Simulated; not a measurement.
The numbers below are computed, except where a source is named.
The seaborgium ion Sg1.5+, configuration [Rn] 5f14 6d3.5 7s1 (fractional occupations, a model configuration). Level of theory: scalar-relativistic Kohn-Sham, PBE, spin-unpolarised, spherical densities, finite nucleus; Fermi nuclear charge, rms radius 5.97 fm (estimated from 0.836 A^(1/3) + 0.57 fm) (a radial shooting solver on a logarithmic mesh with Libxc functionals).

Normalised radial functions P(r) = r R(r), r in bohr:

```
   r/bohr * 5p, o 6p, + 6d (the largest magnitude, 1.59, reaches the edge; | marks zero, & curves that meet)
 0.001648                             &
 0.001919                             &
 0.002251                             &*
 0.002621                             &*
 0.003076                             &*
 0.003581                             &*
 0.004202                             +o*
 0.004892                             +o*
 0.005741                             +o*
 0.006683                             +o *
 0.007842                             +o  *
  0.00913                             + o *
  0.01071                             + o  *
  0.01247                             + o   *
  0.01464                             +  o   *
  0.01704                             +  o    *
     0.02                             |+ o    *
  0.02328                             |+ o    *
  0.02732                             |+ o    *
   0.0318                             |+ o   *
  0.03732                             | &  *
  0.04345                             |o+*
  0.05099                            *o +
  0.05936                        *  o |  +
  0.06965                     *    o  |  +
  0.08109                  *      o   |  +
  0.09516                  *     o    | +
   0.1108                    *    o   |+
     0.13                          * o+
   0.1513                           + | o *
   0.1776                          +  |    o     *
   0.2068                         +   |     o         *
   0.2426                         +   |     o        *
   0.2825                           + |  o      *
   0.3315                           o*+
   0.3859                *      o     |  +
   0.4528      *             o        |    +
   0.5272  *                  o       |     +
   0.6187   *                     o   |    +
   0.7202        *                    | &
   0.8452               *            +|         o
   0.9839                     *  +    |              o
    1.155                    +    *   |                o
    1.344                  +        * |                o
    1.577                +           *|             o
    1.836                +            *          o
    2.155                 +           *      o
    2.509                   +         *   o
    2.944                     +       * o
    3.427                       +     *o
    4.022                         +   &
    4.682                           + &
    5.495                            +&
    6.397                            +&
    7.507                             &
    8.739                             &
```

5p: eigenvalue -384.77 eV, 3 radial nodes at r = 0.0492, 0.140, 0.326 bohr, <r> = 0.579 bohr, 90 % of the charge inside 0.821 bohr. 6p: eigenvalue -52.953 eV, 4 radial nodes at r = 0.0490, 0.139, 0.313, 0.682 bohr, <r> = 1.37 bohr, 90 % of the charge inside 1.97 bohr. 6d: eigenvalue -15.360 eV, 3 radial nodes at r = 0.128, 0.329, 0.800 bohr, <r> = 2.13 bohr, 90 % of the charge inside 3.25 bohr.

Run time: the run behind this took 0.15 s on one thread (processor not recorded).
